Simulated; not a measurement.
Mg V, configuration [He] 2s2 2p3 3d1 (not the ground configuration).

All-electron calculation, Dirac Kohn-Sham, OLYP, spin-unpolarised, spherical densities, finite nucleus; open shells are shared between the two j in proportion to 2j + 1; Fermi nuclear charge, rms radius 3.057 fm. Program: a radial shooting solver on a logarithmic mesh with Libxc functionals.

Energy parts (eV):
total: -5129.929
kinetic: 5141.011
electron-nucleus: -11524.349
Hartree: 1613.044
exchange-correlation: -359.635

Orbitals (lengths in bohr, moments of r in powers of bohr; r(max) is where P^2 peaks):
| orbital | occ. | eigenvalue (eV) | <r> | <r^4> | <1/r> | r(max) |
|---|---|---|---|---|---|---|
| 1s1/2 | 2 | -1390.020 | 0.1302 | 0.001351 | 11.65 | 0.08505 |
| 2s1/2 | 2 | -179.5214 | 0.6281 | 0.3840 | 2.330 | 0.5181 |
| 2p1/2 | 1 | -148.7917 | 0.5770 | 0.3481 | 2.242 | 0.4375 |
| 2p3/2 | 2 | -148.3985 | 0.5784 | 0.3511 | 2.234 | 0.4387 |
| 3s1/2 | 0 | -51.4830 | 1.808 | 20.85 | 0.7758 | 1.638 |
| 3p1/2 | 0 | -43.9242 | 1.896 | 26.71 | 0.7212 | 1.703 |
| 3p3/2 | 0 | -43.8648 | 1.899 | 26.85 | 0.7198 | 1.705 |
| 3d3/2 | 0.4 | -34.1488 | 1.929 | 32.85 | 0.6250 | 1.613 |
| 3d5/2 | 0.6 | -34.1423 | 1.930 | 32.88 | 0.6247 | 1.613 |

The highest occupied level is 3d5/2 at -34.142 eV. The configuration is held as typed, so some empty levels lie below it. The density falls to 0.001 e/bohr^3 at r = 3.17 bohr. The electron density at the nucleus is 1175 e/bohr^3.

Cost: the run behind this took 0.05 s of wall time on one thread (processor not recorded).
